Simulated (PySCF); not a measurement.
The PySCF input:
```python
from pyscf import gto, scf

mol = gto.M(
    atom='''
C    -0.10972354   -0.15634997    1.26440068
N     0.10982201    0.48479466    0.05186353
C    -0.00538562   -0.28027714   -1.16365005
H     0.06635704    0.43135103    2.14529827
H    -0.90801326   -0.87495642    1.27945416
H     1.87260365    1.84543064    0.07935878
H     0.81807734   -0.99357777   -1.30516267
H    -0.02617055    0.40042004   -2.01496601
H    -0.93943611   -0.84030228   -1.13653354
''',
    basis='3-21g',
    spin=1,
    verbose=4,
)

mf = scf.UHF(mol)
mf.kernel()
mo_i, mo_e, stable_i, stable_e = mf.stability(internal=True, external=True, return_status=True, nroots=6, tol=1e-6)
print('internally stable:', stable_i, ' externally stable:', stable_e)
if not stable_i:
    umf = mf.copy()
    umf.scf_summary = {}
    umf.kernel(umf.make_rdm1(mo_i, mf.mo_occ))
mf.analyze()
```

### Question
Predict the dipole moment from HF/3-21G run with PySCF.

### Answer
2.24 D

### Question
Estimate the HOMO energy that HF/3-21G returns for this input.

### Answer
-9.52 eV

### Question
What is the computed total energy (HF/3-21G)?

### Answer
-132.7630 Eh

### Question
Give the number of basis functions at the level HF/3-21G.

### Answer
39

These values belong to the state on which the first SCF converged, with one N–H bond stretched to 2.2 times its length. That state is internally unstable: following the instability leads to a lower UHF state at -132.7787 Eh.
